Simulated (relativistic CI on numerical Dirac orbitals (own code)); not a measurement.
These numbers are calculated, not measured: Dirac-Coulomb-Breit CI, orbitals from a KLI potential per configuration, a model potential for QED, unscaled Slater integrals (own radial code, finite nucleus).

The strongest absorption lines from the ground level of an ion, among the configurations computed and to levels below about 492 eV (vacuum wavelength in Å, gf): 43.586 (6.9), 44.006 (2.8), 46.286 (2.6), 61.081 (4.5), 62.475 (4.3), 69.889 (2), 71.867 (3.6), 73.585 (2.2).

(1) Which ion is it?
A. No³³⁺
B. No³⁵⁺
C. Db³⁶⁺
D. No³¹⁺

## Answers

(1) A. No³³⁺ has 69 electrons and the ground level 5s²5p⁶5d ²D3/2; the strongest line goes to 5s²5p⁵5d² ²D°3/2. The pattern of lines fixes the number of electrons, and along that sequence the line energies rise steadily with the charge (about as its square where n changes within one kind of shell, about linearly where n is kept but much faster in heavy ions where fine structure, which grows about as Z⁴, sets the gap, and irregularly where shells cross), which fixes Z. Configurations outside the model, such as inner-shell arrays, can give stronger lines. At this charge energies of transitions that change n are usually good to better than 1 %, and those within a shell (Δn = 0) to a few per cent.

LS names give the leading component of a level, which can be under half, so a name can repeat, a term be missing and a line seem to break the LS rules.

Cost: the calculation behind this needed 3.2 s of wall time on one thread of Arm Neoverse N1. The host was shared with other jobs, which can slow a run.
